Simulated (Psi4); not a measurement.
Someone meant to run SCAN/STO-3G (Psi4 1.11) on silole (C₄H₆Si), singlet, geometry from GFN2-xTB.

The Psi4 input:
```
memory 2 GB

molecule {
0 1
C    -1.20638586    0.78574789   -0.41109095
C     0.02710569    1.29088450   -0.29376265
Si    1.21355663   -0.07286224    0.24738050
C    -0.23813991   -1.27821395    0.25074385
C    -0.23813991   -1.27821395    0.25074385
C    -1.35277056   -0.63209551   -0.11058672
H    -2.07420278    1.35899959   -0.70866783
H     0.24603893    2.32689193   -0.49207049
H     1.78955600    0.14895981    1.57457124
H     2.23200545   -0.39041535   -0.75478595
H    -0.23451069   -2.32758409    0.49442049
H    -2.32753594   -1.09471811   -0.18861565
}

set basis sto-3g

energy('scan')
print_variables()
```

Output, abridged:

```
Traceback (most recent call last):
  File "psi4", line 375, in <module>
  File "<string>", line 15, in <module>
  File "site-packages/psi4/driver/molutil.py", line 285, in geometry
  File "site-packages/qcelemental/molparse/from_string.py", line 277, in from_string
  File "site-packages/qcelemental/molparse/from_arrays.py", line 97, in from_input_arrays
  File "site-packages/qcelemental/molparse/from_arrays.py", line 352, in from_arrays
  File "site-packages/qcelemental/molparse/from_arrays.py", line 612, in validate_and_fill_geometry

qcelemental.exceptions.ValidationError: Following atoms are too close: [(3, np.int64(4), np.float64(0.0))]

Printing out the relevant lines from the Psithon --> Python processed input file:
    from psi4.driver.wrapper_database import database, db, DB_RGT, DB_RXN
    from psi4.driver.wrapper_autofrag import auto_fragments
    psi4_io = core.IOManager.shared_object()
    core.set_memory_bytes(2000000000)

--> geometry("""
    0 1
    C    -1.20638586    0.78574789   -0.41109095
    C     0.02710569    1.29088450   -0.29376265
    Si    1.21355663   -0.07286224    0.24738050
    C    -0.23813991   -1.27821395    0.25074385

!---------------------------------------------------------------------!
!                                                                     !
!  Following atoms are too close: [(3, np.int64(4), np.float64(0.0))] !
!                                                                     !
!---------------------------------------------------------------------!
```

Task: Why isn't this the intended calculation, and what should change?

Result: The line of atom 4 was pasted twice. The program stops before any SCF cycle: `qcelemental.exceptions.ValidationError: Following atoms are too close: [(3, np.int64(4), np.float64(0.0))]`. Mend: delete the second copy.
```diff
-C    -0.23813991   -1.27821395    0.25074385
```
The mended run converges to -440.19209 Eh.
